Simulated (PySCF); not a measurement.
## Calculated NMR parameters of C#C/C(C=C)=C\C=C

| Property | Result |
| --- | --- |
| Formula | C8H8 |
| SMILES | C#C/C(C=C)=C\C=C |
| InChI | InChI=1S/C8H8/c1-4-7-8(5-2)6-3/h2,4,6-7H,1,3H2/b8-7+ |
| Point group of the computed structure | Cs |
| Degrees of unsaturation | 5 |
| Carbon signals | 8 |
| Proton signals | 8 |

Structure with atom numbers: `[CH:1]#[C:2]/[C:3]([CH:4]=[CH2:5])=[CH:6]\[CH:7]=[CH2:8]`. Each H is labelled by its parent atom. Ha(C5) is cis to C3; Ha(C8) is cis to C6; Hb(C5) is trans to C3; Hb(C8) is trans to C6.

Calculated, not measured (PySCF): PBE0/pcSseg-1 with gauge-including orbitals, coordinates at the GFN2-xTB level. Non-relativistic Hamiltonian, no solvent, one conformer.

δ = σ(ref) − σ, references computed at the same level: $^{1}$H (σref 31.72) and $^{13}$C (σref 186.93) against TMS.

```tsv
carbon	δC, type	δH (multiplicity)	HMBC from (2–3 bonds)	span of the C tensor (ppm)
C1	97.3, CH	3.20 (s)	–	167
C2	82.8, C	–	H(C6), H(C4), H(C1)	294
C3	129.1, C	–	H(C7), H(C6), H(C4), Ha(C5), Hb(C5), H(C1)	172
C4	144.0, CH	6.53 (m)	H(C6), Ha(C5), Hb(C5)	218
C5	126.3, CH2	Ha(C5) 6.25 (m); Hb(C5) 5.67 (m)	H(C4)	217
C6	149.8, CH	6.64 (d)	H(C7), H(C4), Ha(C8), Hb(C8)	200
C7	144.1, CH	7.49 (m)	H(C6), Ha(C8), Hb(C8)	234
C8	128.9, CH2	Hb(C8) 5.70 (m); Ha(C8) 5.73 (m)	H(C7), H(C6)	211
```

Carbon types of the structure: 2 × C, 4 × CH, 2 × CH2, which accounts for all hydrogens. δC 149.8, 144.1, 144.0: alkene CH; the olefinic region. δC 129.1: fully substituted alkene carbon; as expected for a trigonal carbon in a double bond. δC 128.9, 126.3: terminal =CH2 carbon; the olefinic region. δC 97.3: terminal alkyne carbon; sp carbons lie upfield of alkene carbons because the cylindrical π system leaves one tensor component strongly shielded. δC 82.8: alkyne carbon; sp carbons lie upfield of alkene carbons because the cylindrical π system leaves one tensor component strongly shielded.

Shifts are as computed. Against solution values, carbons near 30 ppm lie about +3 ppm off and those near 130 ppm about +5 ppm. Of 1211 compounds with measured shifts, 218 miss one by over three times the rms of a fit or turn the order of signals round; such compounds aren't used in these exercises. Multiplicities follow the n + 1 count of equivalent neighbours, as no J values were calculated; m marks all less simple cases, F and P coupling included.

Timing: the PBE0/pcSseg-1 NMR shielding run behind this (16 atoms in its input) took 24 s (wall time) on one thread (processor not recorded).
